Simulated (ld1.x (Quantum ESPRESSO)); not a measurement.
## Scattering properties, RRKJ potential for Dy

- Element: dysprosium
- Generator: ld1.x (Quantum ESPRESSO) 7.5
- Type: norm-conserving RRKJ (Kleinman–Bylander form)
- Functional: LDA (PZ)
- Relativity: scalar-relativistic
- Frozen core: [Kr] 4d10 4f9
- Valence charge: 11
- Reference configuration: 5s2 5p6 5d1 6s0 6p0 (charge +2)
- Partial waves: 5s (bound): rc 1.45 bohr; 5p (bound): rc 2.10 bohr; 5d (bound): rc 2.45 bohr
- Local potential: all-electron potential smoothed inside 1.20 bohr (lloc = -1)
- Core correction: none
- rho0: 0.005

The phase is arctan(r·u′/u) with u = r·R(r), unwrapped; energies in Ry, scanned from -7 to 5 Ry. A pole is an energy at which the radial function vanishes at the test radius. The pseudo phase is shifted by a multiple of π to meet the all-electron one at the reference energy, and phase errors are pseudo minus all-electron; the curves can meet again beyond the range given. Levels narrower than the energy grid can be missing from the lists of poles.

| channel | radius (bohr) | reference energy (Ry) | poles, all-electron | poles, pseudo | unbroken range about the reference energy with phases within 0.05 rad | phase error 1 Ry above the reference energy (rad) |
| --- | --- | --- | --- | --- | --- | --- |
| s | 2.66 | -4.94 | -4.85, 2.36 | -4.85, 2.34 | the whole range | +0.000 |
| p | 2.66 | -3.14 | -2.90, 3.96 | -2.90, 1.43 | below -0.8 | -0.003 |
| d | 2.66 | -1.13 | -0.18 | -0.19 | below 2.0 | -0.001 |

Note: ghost state, extra bound levels that the all-electron valence spectrum of the same l lacks: s at -132.5 eV. A true bound ghost makes a file unfit for plane-wave use.

Phases in the s channel:

| E (Ry) | all-electron | pseudo |
| --- | --- | --- |
| -7.00 | 1.393 | 1.393 |
| -6.74 | 1.386 | 1.386 |
| -6.48 | 1.378 | 1.378 |
| -6.22 | 1.368 | 1.368 |
| -5.96 | 1.355 | 1.356 |
| -5.70 | 1.336 | 1.337 |
| -5.44 | 1.300 | 1.301 |
| -5.18 | 1.174 | 1.174 |
| -4.92 | -1.423 | -1.423 |
| -4.66 | -1.690 | -1.690 |
| -4.40 | -1.740 | -1.740 |
| -4.14 | -1.767 | -1.767 |
| -3.88 | -1.789 | -1.789 |
| -3.62 | -1.809 | -1.809 |
| -3.36 | -1.831 | -1.830 |
| -3.10 | -1.854 | -1.854 |
| -2.84 | -1.882 | -1.882 |
| -2.58 | -1.916 | -1.915 |
| -2.32 | -1.959 | -1.959 |
| -2.06 | -2.017 | -2.016 |
| -1.80 | -2.098 | -2.097 |
| -1.54 | -2.219 | -2.217 |
| -1.28 | -2.416 | -2.413 |
| -1.02 | -2.749 | -2.744 |
| -0.76 | -3.253 | -3.247 |
| -0.50 | -3.755 | -3.751 |
| -0.24 | -4.087 | -4.084 |
| 0.02 | -4.282 | -4.281 |
| 0.28 | -4.403 | -4.403 |
| 0.54 | -4.484 | -4.484 |
| 0.80 | -4.542 | -4.542 |
| 1.06 | -4.586 | -4.586 |
| 1.32 | -4.621 | -4.621 |
| 1.58 | -4.649 | -4.649 |
| 1.84 | -4.673 | -4.674 |
| 2.10 | -4.694 | -4.695 |
| 2.36 | -4.713 | -4.714 |
| 2.62 | -4.730 | -4.731 |
| 2.88 | -4.746 | -4.748 |
| 3.14 | -4.762 | -4.764 |
| 3.40 | -4.777 | -4.780 |
| 3.66 | -4.793 | -4.796 |
| 3.92 | -4.810 | -4.813 |
| 4.18 | -4.828 | -4.832 |
| 4.44 | -4.848 | -4.853 |
| 4.70 | -4.870 | -4.877 |
| 4.96 | -4.896 | -4.905 |

The run behind this took 4.1 s (wall time) on one thread (processor not recorded).
